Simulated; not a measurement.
C3H6SSi, SMILES `S[SiH2]C1=CC1` at its PBE0-D4/def2-TZVP geometry, where that method's forces vanish. Charge 0, multiplicity 1.

```xyz
11

S     2.1481    0.6253    1.6350
Si    1.2972   -0.7295    0.2174
C    -0.3578   -0.1650   -0.3184
C    -1.1781    0.2612   -1.2291
C    -1.7636    0.2062    0.1283
H     2.2104    1.6522    0.7703
H     1.1905   -2.0106    0.9561
H     2.1713   -0.8840   -0.9721
H    -1.3439    0.5066   -2.2652
H    -1.9122    1.1270    0.6913
H    -2.4618   -0.5893    0.3864
```

(1) What forces (eV/Å) does r2SCAN-D4/def2-TZVPP give on these atoms? (Best estimate.)

Answers

(1) The program gave:
```
S1   0.032  0.030  0.062
Si2 -0.039 -0.026 -0.051
C3   0.338 -0.141  0.077
C4  -0.111  0.077 -0.225
C5  -0.220  0.048  0.140
H6  -0.002  0.003 -0.007
H7   0.006  0.018 -0.010
H8  -0.010 -0.009  0.014
H9   0.000 -0.001  0.005
H10  0.003  0.002 -0.001
H11  0.002 -0.001 -0.003
```

Wall times of runs on this molecule (11 atoms): PBE0-D4/def2-TZVPP single point, 1.1 s; r2SCAN-D4/def2-TZVPP single point, 1.6 s; PBE0-D4/def2-TZVP relaxation, 14 s. They ran on 4 threads of AMD EPYC 9R45. The hosts were shared with other jobs. The program was a development build.
